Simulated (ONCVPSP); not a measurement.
**Ra (Z = 88), ONCV: configuration errors across variants**

Ra, optimised norm-conserving Vanderbilt (ONCV), made with ONCVPSP 4.0.1 (LDA (Perdew-Wang 92), scalar-relativistic). Core [Xe] 4f14 5d10, reference 6s2 6p6 6d0.5 7s1.5. Waves: 6s+7s: rc 2.75 bohr, ncon 4, nbas 8, qcut 5.4 1/bohr, 2 projectors; 6p: rc 3.30 bohr, ncon 4, nbas 8, qcut 4.9 1/bohr, 2 projectors, debl 3.6 Ha; 6d: rc 3.25 bohr, ncon 3, nbas 6, qcut 3.1 1/bohr, 2 projectors, debl 3.3 Ha; f scattering state at 0.09 Ha: rc 3.20 bohr, ncon 3, nbas 7, qcut 3.9 1/bohr, 1 projector. Local part: polynomial inside 2.50 bohr (lpopt 5, dvloc0 1 Ha). Core correction: Teter function, fcfact 4.75, rcfact 1.45.

All-electron excitation energies from the reference (eV): (1) 6s2 6p6 6d0 7s2 -0.999; (2) 6s2 6p6 6d0 7s1 4.642; (3) 6s2 6p6 6d1 7s1 1.010.

1 further variants failed, have other tests or another functional or relativity, and are left out.

A true bound ghost makes a file unfit for plane-wave use even where its test errors are small: the radial tests pick states by their node count and pass the ghost by.

Errors AE − PS in meV (a dash: test not solved or not reliable):

```tsv
change	(1)	(2)	(3)	bound ghosts	GHOST(+) flags above zero
base	+0.6	+0.3	-2.1	none	none
d: rc 4.34	+0.9	+1.7	-2.0	none	d
all radii but the core radius scaled by about 1.31 (s 3.60, p 4.32, d 4.26, f 4.20 bohr); local potential polynomial inside 3.28 bohr (lpopt 5, dvloc0 1 Ha)	+0.5	+1.6	-2.3	none	d
local potential polynomial inside 2.25 bohr (lpopt 5, dvloc0 1 Ha)	+0.5	+0.2	-2.1	none	none
core correction Teter function, fcfact 6.8, rcfact 1.45	+0.4	+0.2	-2.2	none	none
p: debl 0.95	+0.5	+0.1	-2.1	none	none
p: rc 2.68	+0.5	+0.1	-2.1	none	none
```

Question: Give the same row for: local potential polynomial inside 2.50 bohr (lpopt 5, dvloc0 3 Ha).

Answer: +0.5, +0.1, -2.2; bound ghosts: s; GHOST(+) flags above zero: none.

Run times: 8 timed runs behind this took 6.4 to 7.6 s of wall time each (median 6.6 s), on one thread (processor not recorded).
